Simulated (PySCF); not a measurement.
## A series of derivatives of CN(C)[SiH3]

Parent skeleton `[CH3:1][N:2]([CH3:3])[SiH3:4]`; one hydrogen on atom 1 is replaced by X. Hydrogens on one atom are averaged.

[PySCF: GIAO PBE0/pcSseg-1 shieldings; geometry from PBE0-D3(BJ)/def2-SVP; no solvent; non-relativistic Hamiltonian; one conformer; one averaged value for each set of equivalent atoms]

References, each an isolated molecule treated in the same way: TMS for ¹³C and ²⁹Si and ¹H; NH3 for ¹⁵N.

Parent (X = H): C1 40.7, N2 6.7, C3 40.7, Si4 -41.9, H(C1) 2.47, H(C3) 2.47, H(Si4) 4.61 ppm. Effects are Δδ = δ(X) − δ(H), positive for deshielding.

Q: Give Δδ (ppm) for X = CH2CN, 4-pyridyl, propynyl, CF3, isopropenyl, tBu.

A: 
```
          X               SMILES     C1     N2    C3   Si4  H(C1)  H(C3)  H(Si4)
      CH2CN      CN([SiH3])CCC#N  +13.1  +17.4  +0.1  -0.9  +0.55  +0.46   +0.06
  4-pyridyl  CN([SiH3])Cc1ccncc1  +16.5   +7.5  -4.6  +3.8  +1.34  -0.13   +0.19
   propynyl      CC#CCN(C)[SiH3]   +3.9  +13.7  -2.8  +0.0  +1.00  +0.07   -0.03
        CF3  CN([SiH3])CC(F)(F)F  +17.4   +2.5  -0.5  +3.6  +0.52  +0.20   +0.06
isopropenyl    C=C(C)CN(C)[SiH3]  +20.1   +9.0  -5.6  +1.5  +0.68  -0.18   +0.08
        tBu  CN([SiH3])CC(C)(C)C  +30.8   +9.5  +3.1  +1.8  +0.00  +0.23   +0.15
```

Q: Which position responds most, and to which substituents?

A: C1: from +3.9 ppm with propynyl to +30.8 ppm with tBu.

Experimental scales use liquid or dissolved standards, which lie at an offset from isolated NH3 (liquid NH3: subtract about 20 ppm). Unscaled 15N shifts of sp2 nitrogen come out 20 to 40 ppm too high even then.

Time and hardware: 7 timed runs behind this (PBE0/pcSseg-1 NMR shielding; inputs of 13 to 25 atoms) took 8.4 to 51 s of wall time each (median 21 s), on one thread of Arm Neoverse V1 or Arm Neoverse V2. The hosts were shared with other jobs.
